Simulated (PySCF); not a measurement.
## Dipole response of U⁺ (uranium, charge +1)

[Rn] 5f3 7s2, one real determinant. Calculation: PySCF 2.14, in ANO-RCC-VTZP (9s8p6d4f2g1h, 120 functions); scalar relativity by spin-free X2C-1e. Coupled (time-dependent) response in atomic units; α is the mean over directions. The basis has no added diffuse functions, which lowers α and C₆.

```tsv
method	mean α (bohr³)	α xx, yy, zz	C₆ (like pair)	S(−4)
B97-3	84.74	85.25, 85.25, 83.73	1118	2575
```

S(−4) is the Cauchy moment in α(ω) = α(0) + S(−4) ω² + …

Spin-orbit coupling is absent.

α(iu) at B97-3:

```tsv
u (hartree)	α(iu) (bohr³)
0	84.74
0.0500	78.86
0.100	65.69
0.200	41.09
0.300	27.12
0.500	15.29
0.750	9.796
1.00	7.118
1.50	4.398
2.00	3.039
3.00	1.744
5.00	0.8183
```

For an ion, C₆ is the dispersion term alone; charge-induced terms of lower order in 1/R come first.

The components differ because the open shell of this determinant is not spherical; for a pure term their mean is the scalar polarisability.

⟨L²⟩ = 34.01 against 42 for a pure I term, so this real determinant mixes terms. Spin-orbit coupling, absent here, splits the open shell strongly.

Timing: the PySCF run behind this took 50 s on 2 threads of Arm Neoverse V2. The host was shared with other jobs. Work shared with other runs, such as the integrals, isn't counted.
